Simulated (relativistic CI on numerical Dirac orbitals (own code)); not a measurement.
## Electric-dipole lines of Rf77+

Method of calculation: Dirac-Coulomb-Breit CI, orbitals from a KLI potential per configuration, model QED, unscaled Slater integrals (own radial code, finite nucleus).

Configuration list (outside the closed core [Ne]): 3s²3p⁶3d⁹, 3s²3p⁵3d¹⁰, 3s3p⁶3d¹⁰, 3s²3p⁶3d⁸4s, 3s²3p⁶3d⁸4p, 3s²3p⁴3d¹⁰4s, 3s²3p⁶3d⁸4d, 3s²3p⁵3d⁹4s, 3s²3p⁶3d⁸4f, 3s²3p⁴3d¹⁰4p, 3s²3p⁶3d⁷4s², 3s²3p⁵3d⁹4p, 3s²3p⁴3d¹⁰4d, 3s²3p⁶3d⁷4s4p, 3s3p⁵3d¹⁰4s, 3s²3p⁵3d⁹4d. Levels of other configurations are missing.

| λ vac (nm) | Lower | Upper | A (s⁻¹) | log gf | S velocity/length |
| --- | --- | --- | --- | --- | --- |
| 0.24381 | 3s²3p⁶3d⁹ ²D5/2 [1] | 3s²3p⁶3d⁸4f ²F°7/2 [163] | 6.99e+14 | 0.70 | 0.96 |
| 0.24450 | 3s²3p⁶3d⁹ ²D5/2 [1] | 3s²3p⁶3d⁸4f ²F°7/2 [156] | 7.64e+14 | 0.74 | 0.96 |
| 0.24451 | 3s²3p⁶3d⁹ ²D5/2 [1] | 3s²3p⁶3d⁸4f ²D°5/2 [155] | 1.24e+15 | 0.82 | 0.97 |
| 0.24545 | 3s²3p⁶3d⁹ ²D5/2 [1] | 3s²3p⁶3d⁸4f ²D°3/2 [150] | 3.57e+14 | 0.11 | 0.96 |
| 0.24558 | 3s²3p⁶3d⁹ ²D5/2 [1] | 3s²3p⁶3d⁸4f ²P°3/2 [149] | 4.41e+14 | 0.20 | 0.96 |
| 0.27513 | 3s²3p⁶3d⁹ ²D5/2 [1] | 3s²3p⁵3d⁹4s ²D°5/2 [52] | 7.91e+13 | -0.27 | 0.95 |
| 0.27559 | 3s²3p⁶3d⁹ ²D3/2 [2] | 3s²3p⁵3d⁹4s ²F°5/2 [104] | 1.13e+14 | -0.11 | 0.95 |
| 0.27782 | 3s²3p⁶3d⁹ ²D5/2 [1] | 3s²3p⁵3d⁹4s ²F°7/2 [48] | 1.13e+14 | 0.02 | 0.95 |
| 0.30415 | 3s²3p⁶3d⁹ ²D5/2 [1] | 3s²3p⁶3d⁸4p ²F°7/2 [30] | 5.35e+13 | -0.23 | 0.98 |
| 0.51453 | 3s²3p⁶3d⁹ ²D3/2 [2] | 3s²3p⁵3d¹⁰ ²P°1/2 [4] | 1.06e+14 | -0.08 | 0.90 |
| 0.55708 | 3s²3p⁵3d¹⁰ ²P°3/2 [3] | 3s3p⁶3d¹⁰ ²S1/2 [5] | 1.17e+14 | 0.04 | 0.97 |
| 1.2770 | 3s²3p⁶3d⁸4p ⁴D°7/2 [11] | 3s²3p⁵3d⁹4p ⁴P5/2 [69] | 1.78e+13 | 0.42 | 0.93 |
| 1.2831 | 3s²3p⁶3d⁸4p ²G°9/2 [12] | 3s²3p⁵3d⁹4p ²F7/2 [68] | 1.15e+13 | 0.36 | 0.92 |
| 1.2846 | 3s²3p⁶3d⁸4s ²F7/2 [7] | 3s²3p⁵3d⁹4s ²D°5/2 [52] | 1.34e+13 | 0.30 | 0.93 |
| 1.2871 | 3s²3p⁶3d⁸4s ⁴F9/2 [6] | 3s²3p⁵3d⁹4s ⁴D°7/2 [51] | 1.06e+13 | 0.32 | 0.92 |
| 1.2991 | 3s²3p⁶3d⁸4p ²F°7/2 [30] | 3s²3p⁶3d⁸4d ²D5/2 [142] | 1.63e+13 | 0.39 | 0.92 |
| 1.3067 | 3s²3p⁶3d⁹ ²D5/2 [1] | 3s²3p⁵3d¹⁰ ²P°3/2 [3] | 6.74e+12 | -0.16 | 0.78 |
| 1.3318 | 3s²3p⁶3d⁸4p ²F°5/2 [14] | 3s²3p⁵3d⁹4p ²F5/2 [66] | 1.04e+13 | 0.22 | 1.03 |
| 1.3399 | 3s²3p⁶3d⁸4p ²G°9/2 [12] | 3s²3p⁵3d⁹4p ²G9/2 [64] | 6.85e+12 | 0.27 | 0.99 |
| 1.3411 | 3s²3p⁶3d⁸4p ⁴D°7/2 [11] | 3s²3p⁵3d⁹4p ⁴D7/2 [63] | 6.36e+12 | 0.14 | 0.99 |
| 1.3423 | 3s²3p⁶3d⁸4s ²D5/2 [8] | 3s²3p⁵3d⁹4s ²D°5/2 [49] | 6.99e+12 | 0.05 | 1.04 |
| 1.3484 | 3s²3p⁶3d⁸4s ⁴F9/2 [6] | 3s²3p⁵3d⁹4s ⁴F°9/2 [47] | 3.53e+12 | -0.02 | 0.99 |
| 1.3650 | 3s²3p⁶3d⁸4p ²H°9/2 [28] | 3s²3p⁶3d⁸4d ²H9/2 [120] | 8.23e+12 | 0.36 | 0.99 |
| 1.3774 | 3s²3p⁶3d⁸4p ²F°5/2 [14] | 3s²3p⁶3d⁸4d ²G7/2 [62] | 1.06e+13 | 0.38 | 1.04 |
| 1.3800 | 3s²3p⁶3d⁸4p ⁴G°7/2 [24] | 3s²3p⁶3d⁸4d ⁴H9/2 [108] | 1.32e+13 | 0.58 | 1.06 |
| 1.3821 | 3s²3p⁶3d⁸4p ²G°9/2 [12] | 3s²3p⁶3d⁸4d ²H11/2 [58] | 1.32e+13 | 0.66 | 1.07 |
| 1.3854 | 3s²3p⁶3d⁸4p ²H°9/2 [28] | 3s²3p⁶3d⁸4d ²I11/2 [114] | 1.31e+13 | 0.66 | 1.08 |
| 1.4719 | 3s²3p⁶3d⁸4s ²G9/2 [20] | 3s²3p⁶3d⁸4p ²G°9/2 [85] | 7.06e+12 | 0.36 | 0.99 |
| 1.4790 | 3s²3p⁶3d⁸4s ²D5/2 [8] | 3s²3p⁶3d⁸4p ²F°7/2 [41] | 9.86e+12 | 0.41 | 1.03 |
| 1.4800 | 3s²3p⁶3d⁸4s ⁴F9/2 [6] | 3s²3p⁶3d⁸4p ⁴F°9/2 [37] | 5.78e+12 | 0.28 | 1.00 |
| 1.4812 | 3s²3p⁶3d⁸4s ⁴P3/2 [22] | 3s²3p⁶3d⁸4p ⁴D°5/2 [84] | 1.02e+13 | 0.30 | 1.02 |
| 1.4813 | 3s²3p⁶3d⁸4s ⁴F7/2 [16] | 3s²3p⁶3d⁸4p ⁴F°7/2 [75] | 6.11e+12 | 0.21 | 0.99 |
| 1.4818 | 3s²3p⁶3d⁸4s ²G7/2 [21] | 3s²3p⁶3d⁸4p ²G°7/2 [83] | 6.75e+12 | 0.25 | 1.00 |
| 1.4842 | 3s²3p⁶3d⁸4s ²S1/2 [10] | 3s²3p⁶3d⁸4p ²P°3/2 [45] | 9.83e+12 | 0.11 | 1.01 |
| 1.4850 | 3s²3p⁶3d⁸4s ²F5/2 [33] | 3s²3p⁶3d⁸4p ²G°7/2 [153] | 1.15e+13 | 0.48 | 1.04 |
| 1.4861 | 3s²3p⁶3d⁸4s ⁴F7/2 [16] | 3s²3p⁶3d⁸4p ⁴G°9/2 [72] | 1.14e+13 | 0.58 | 1.05 |
| 1.4865 | 3s²3p⁶3d⁸4s ⁴P5/2 [18] | 3s²3p⁶3d⁸4p ⁴D°7/2 [77] | 9.28e+12 | 0.39 | 1.03 |
| 1.4872 | 3s²3p⁶3d⁸4s ⁴F9/2 [6] | 3s²3p⁶3d⁸4p ⁴G°11/2 [35] | 1.13e+13 | 0.65 | 1.05 |
| 1.4894 | 3s²3p⁶3d⁸4s ²F7/2 [7] | 3s²3p⁶3d⁸4p ²F°7/2 [38] | 6.43e+12 | 0.23 | 1.00 |
| 1.4894 | 3s²3p⁶3d⁸4s ²F7/2 [7] | 3s²3p⁶3d⁸4p ⁴F°9/2 [37] | 4.39e+12 | 0.16 | 1.04 |
| 1.4904 | 3s²3p⁵3d⁹4s ⁴D°7/2 [51] | 3s²3p⁵3d⁹4p ⁴F9/2 [197] | 1.15e+13 | 0.58 | 1.03 |
| 1.4909 | 3s²3p⁶3d⁸4s ²F7/2 [7] | 3s²3p⁶3d⁸4p ²D°5/2 [36] | 8.23e+12 | 0.22 | 0.97 |
| 1.4913 | 3s²3p⁶3d⁸4s ²G9/2 [20] | 3s²3p⁶3d⁸4p ²H°11/2 [79] | 1.13e+13 | 0.65 | 1.06 |
| 1.4934 | 3s²3p⁵3d⁹4s ⁴F°9/2 [47] | 3s²3p⁵3d⁹4p ⁴G11/2 [179] | 1.14e+13 | 0.66 | 1.02 |
| 3.3681 | 3s²3p⁶3d⁸4p ⁴G°11/2 [35] | 3s²3p⁶3d⁸4d ⁴H13/2 [86] | 1.23e+12 | 0.47 | 1.11 |

Terms are leading LS components. Brackets give the number of a level in order of energy, since labels repeat. The list gives strong lines, with weight on those to low levels, among the lowest 200 of 694 levels, so that lines to higher ones, which can be the strongest, are missing. Levels whose partners in the same complex of configurations lie outside the list can be far off, and so can their lines. Rates are taken at the computed energies, electric ones in the length gauge. A velocity-to-length ratio far from 1 marks an uncertain rate.

At this charge energies of transitions that change n are usually good to better than 1 %, and those within a shell (Δn = 0) to a few per cent.

LS names give the leading component of a level, which can be under half, so a name can repeat, a term be missing and a line seem to break the LS rules.

Run time: the calculation behind this took 1.6 s on one thread (processor not recorded).
